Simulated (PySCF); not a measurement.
[RaCl3]− at several levels of theory

Computed with PySCF 2.14.0 (density fitting, no spin-orbit coupling) at the geometry relaxed with PBE:

```xyz
4
[RaCl3]− (singlet)
Ra    0.0000    0.0000    0.0000
Cl    2.9326    0.0000    0.0000
Cl   -1.4663    2.5397    0.0000
Cl   -1.4663   -2.5397    0.0000
```

```csv
level,basis,state,HOMO (eV),gap (eV),charge on Ra1 (e),dipole about the centre of mass (D),largest force component (eV/Å)
PBE,"Ra CRENBL with ECP78, Cl def2-SVP",singlet,-2.18,3.61,0.61,0.00,0.01
M06-L,the same,singlet,-2.31,4.71,0.97,0.01,0.07
BP86,the same,singlet,-2.24,3.75,0.63,0.00,0.03
PBE0,the same,singlet,-3.52,5.49,0.77,0.00,0.04
HF,the same,singlet,-6.66,10.20,1.04,0.00,0.36
PBE,"Ra CRENBL with ECP78, Cl def2-TZVP",singlet,-2.53,3.92,1.09,0.00,0.22
```

Charges are Mulliken's, which hang on the basis. The relaxation used the grid (50, 194), these runs (75, 302) or, all-electron (x2c bases, spin-free X2C Hamiltonian), (99, 590).

Q: What does PBE with Ra cc-pVDZ-X2C, Cl x2c-SVPall give here?

A: state singlet, HOMO (eV) -2.25, gap (eV) 3.61, charge on Ra1 (e) 0.39, dipole about the centre of mass (D) 0.00, largest force component (eV/Å) 0.13. Time: 22 s on 2 threads of Arm Neoverse V1, on a shared host, from free ions and atoms.

In the first row's basis the gap widens with exact exchange: 3.6 to 4.7 eV for PBE, BP86, M06-L (none); 5.5 eV for PBE0 (a fixed share); 10.2 eV for Hartree–Fock (rising or full at long range).

No frequency check is given that shows the relaxed geometry to be a minimum.
